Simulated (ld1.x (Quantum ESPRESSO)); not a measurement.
## Plane-wave convergence, TM potential for Si (Z = 14)

- Element: Si
- Generator: ld1.x (Quantum ESPRESSO) 7.5
- Type: norm-conserving Troullier–Martins (Kleinman–Bylander form)
- Functional: PBE
- Relativity: scalar-relativistic
- Frozen core: [Ne]
- Valence charge: 4
- Reference configuration: 3s2 3p0 (charge +2)
- Partial waves: 3s (bound): rc 1.65 bohr; 3p (bound, empty): rc 1.30 bohr; 3d channel at 0.15 Ry: rc 1.80 bohr
- Local potential: the d channel
- Core correction: none

The pseudo-atom Hamiltonian at the reference potential is diagonalised in spherical Bessel functions j_l(qr) that vanish at 20 bohr, with q² up to the cutoff. All-electron valence levels (Ry): 3s -2.0974, 3p -1.5070.

**Question.** How do the lowest levels (Ry) of each channel move with the cutoff, and are there ghosts?

**Answer.**

| cutoff (Ry) | s #1 | p #1 | d #1 | d #2 | f #1 | Σ f·Δε (mRy) |
| --- | --- | --- | --- | --- | --- | --- |
| 8 | -2.0578 | -1.4209 | -0.7398 | -0.3266 | -0.2882 | 78.2 |
| 12 | -2.0873 | -1.4257 | -0.7588 | -0.3335 | -0.2884 | 19.3 |
| 15 | -2.0924 | -1.4289 | -0.7651 | -0.3359 | -0.2885 | 8.9 |
| 21 | -2.0945 | -1.4295 | -0.7765 | -0.3401 | -0.2885 | 4.8 |
| 25 | -2.0946 | -1.4313 | -0.7796 | -0.3412 | -0.2885 | 4.6 |
| 35 | -2.0961 | -1.4514 | -0.7846 | -0.3430 | -0.2885 | 1.5 |
| 40 | -2.0966 | -1.4623 | -0.7853 | -0.3433 | -0.2885 | 0.5 |
| 50 | -2.0968 | -1.4880 | -0.7855 | -0.3434 | -0.2885 | 0.2 |
| 400 | -2.0969 | -1.5066 | -0.7855 | -0.3434 | -0.2885 | 0.0 |

Result: no extra level below or beside the all-electron valence levels (s, p, d, f tested); 10 mRy is reached at 15 Ry and 1 mRy at 40 Ry.

The cutoffs count occupied waves only; the empty 3p level needs 60 Ry at the loose tolerance.

Run time: the calculation behind this took 0.85 s on one thread (processor not recorded).
